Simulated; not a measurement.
BFH2 (SMILES BF) moved off its minimum; all values from the program, cores frozen in correlated methods.
(charge 0, multiplicity 1)
```xyz
4

B     -0.17393    -0.40876    -0.49416
H     -1.07188    -0.23149    -0.79044
H      0.71172    -0.93178    -1.04549
F      0.06674     0.20290     0.66989
```

### Question
Give the forces (eV/Å), the total energy and the dipole at CCSD(T)/aug-cc-pVTZ.

### Answer

```csv
atom,Fx,Fy,Fz
B1,8.643,-0.460,3.671
H2,-9.559,1.226,-3.692
H3,0.406,-0.479,-0.182
F4,0.511,-0.288,0.204
```
Energy -125.7259 hartree, dipole 1.12 D.
